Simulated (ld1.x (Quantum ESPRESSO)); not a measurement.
# LDA (PZ) ultrasoft dataset for americium (Am), fully relativistic all-electron reference.

ld1.x (Quantum ESPRESSO) 7.5 input, shortened:

```
&input
   title='Am', zed=95., rel=2, dft='PZ', iswitch=3,
   config='[Rn] 5f7 6d0 7s0 7p0', rel_dist='average'
 /
 &inputp
   pseudotype=3, tm=.true., lloc=-1, rcloc=3.10,
   nlcc=.true., new_core_ps=.true.
 /
6
6S  1  0   2.00   0.00  2.45  2.70  0.0
7S  2  0   0.00   0.00  2.45  2.70  0.0
6P  2  1   6.00   0.00  2.20  2.95  0.0
7P  3  1   0.00   0.00  2.20  2.95  0.0
6D  3  2   0.00   0.00  2.85  3.55  0.0
6D  3  2   0.00  -0.10  2.85  3.55  0.0
 &test
   configts(1)='6s2 6p6 6d0 7s0 7p0'
 /
```

Open shells are filled in proportion to 2j + 1 (rel_dist='average').

All-electron outer shells of the reference configuration (LDA (PZ), scalar-relativistic, ld1.x):

```
shell  level (eV)  outermost node (bohr)  outermost maximum (bohr)
   6s      -64.83                   0.73                      1.26
   6p      -36.73                   0.83                      1.52
   5f      -16.29                   0.41                      0.96
   7s      -14.93                   1.64                      3.07
   6d      -13.38                   1.00                      2.24
   7p       -9.68                   2.07                      3.99
```

Question: Is the overlap operator S = 1 + Σ q|β⟩⟨β| positive definite (Bessel basis up to 400 Ry)?

Answer: No: its lowest eigenvalue is -0.345, in the d5/2 channel, so the generalised eigenproblem breaks down once the basis is large enough.

Test run stopped at test 1 of 7 (negative rho).

An occupied level of the Bessel-basis test differs from the generator's by 1.09 Ry, so cutoffs and ghosts were not judged. Its overlap operator is not positive definite in a basis up to 400 Ry (lowest eigenvalue s -0.17, d3/2 -0.07, d5/2 -0.34), so the file is unfit for use: the generalised eigenproblem breaks down once the basis is large enough, and its test numbers describe a broken file. The potential misses its own reference levels by up to 13.7 eV, so it is not fit for use.

The run behind this took 3.3 s of wall time on one thread (processor not recorded).
